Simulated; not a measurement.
C₈H₄Hf (`C#[C][Hf]([C]#C)([C]#C)[C]#C`). Charge 0, multiplicity 1. Hf takes the def2 core potential. The geometry is a stationary point of PBE0-D4/def2-TZVP.

```xyz
13

C     1.717   -2.795    0.834
C     1.102   -1.790    0.532
Hf   -0.001   -0.001    0.000
C    -0.301    0.053   -2.146
C    -0.467    0.089   -3.350
C     1.122    1.750    0.614
C     1.752    2.733    0.952
C    -1.924   -0.015    1.000
C    -3.002   -0.027    1.563
H     2.257   -3.676    1.099
H    -0.612    0.119   -4.407
H     2.305    3.596    1.251
H    -3.948   -0.035    2.058
```

Question: What is the dipole moment at ωB97M-V/def2-TZVPP? (Estimate.)

Answer: The calculation gave: 0.00 D, zero by symmetry or nearly so.

Question: Give the Mulliken charges with ωB97M-V, B3LYP, r2SCAN in def2-TZVPP. (Estimate.)

Answer: Computed: 
| atom | ωB97M-V | B3LYP | r2SCAN |
| --- | --- | --- | --- |
| C1 | -0.17 | -0.11 | -0.21 |
| C2 | -0.30 | -0.35 | -0.29 |
| Hf3 | 0.97 | 0.87 | 1.15 |
| C4 | -0.30 | -0.35 | -0.29 |
| C5 | -0.17 | -0.11 | -0.21 |
| C6 | -0.30 | -0.35 | -0.29 |
| C7 | -0.17 | -0.11 | -0.21 |
| C8 | -0.30 | -0.35 | -0.29 |
| C9 | -0.17 | -0.11 | -0.21 |
| H10 | 0.23 | 0.25 | 0.22 |
| H11 | 0.23 | 0.25 | 0.22 |
| H12 | 0.23 | 0.25 | 0.22 |
| H13 | 0.23 | 0.25 | 0.22 |

B3LYP here is the variant with VWN-RPA as its local correlation; programs differ in this.

Wall times of runs on this molecule (13 atoms): PBE0-D4/def2-TZVPP single point, 6 s; B97M-V/def2-TZVPP single point, 9.5 s; wB97M-V/def2-TZVPP single point, 13 s; PBE0-D4/def2-TZVP relaxation, 33 s; PBE0-D4/def2-TZVP vibrational analysis, 4.4 min. They ran on one NVIDIA H100 GPU, with 2 threads of AMD EPYC 7R13. The hosts and some GPUs were shared with other jobs. The program was a development build.
